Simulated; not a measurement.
Rn66+, configuration [Ar] 3d2. Method: non-relativistic Kohn-Sham, TPSS, spin-polarised, spherical densities, point nucleus; open shells are filled with parallel spins first (spin-orbit coupling, left out, can overturn this in heavy ions); meta-GGA in the generalised Kohn-Sham scheme; relativity is left out, which matters for an element this heavy; computed with a radial shooting solver on a logarithmic mesh with Libxc functionals.

Unscreened Slater integrals over Kohn-Sham orbitals (cm^-1). They are taken over the spin-up orbitals.

\begin{tabular}{lr}
integral & value \\ \hline
F0(3d,3d) & 1408500 \\
F2(3d,3d) & 734660 \\
F4(3d,3d) & 476880 \\
F0(3d,3p) & 1278100 \\
F2(3d,3p) & 608590 \\
G1(3d,3p) & 614220 \\
G3(3d,3p) & 420850 \\
F0(3d,3s) & 1231000 \\
G2(3d,3s) & 430520 \\
F0(3d,2p) & 1765200 \\
F2(3d,2p) & 572020 \\
G1(3d,2p) & 552700 \\
G3(3d,2p) & 320540 \\
F0(3p,3p) & 1203100 \\
F2(3p,3p) & 605840 \\
F0(3p,3s) & 1164100 \\
G1(3p,3s) & 737360 \\
F0(3p,2p) & 1583900 \\
F2(3p,2p) & 413950 \\
G0(3p,2p) & 160770 \\
G2(3p,2p) & 180020 \\
F0(3s,3s) & 1132900 \\
F0(3s,2p) & 1484200 \\
G1(3s,2p) & 154920 \\
F0(2p,2p) & 3230200 \\
F2(2p,2p) & 1552000 \\
\end{tabular}

Derived for the open shells (J is the average intra-shell exchange parameter used in DFT+U). 3d: Racah B = F2/49 - 5 F4/441 = 9586 cm^-1, C = 35 F4/441 = 37850 cm^-1, C/B = 3.95, F4/F2 = 0.649, J = (F2 + F4)/14 = 86540 cm^-1.

Timing: the run behind this took 0.13 s of wall time on one thread (processor not recorded).
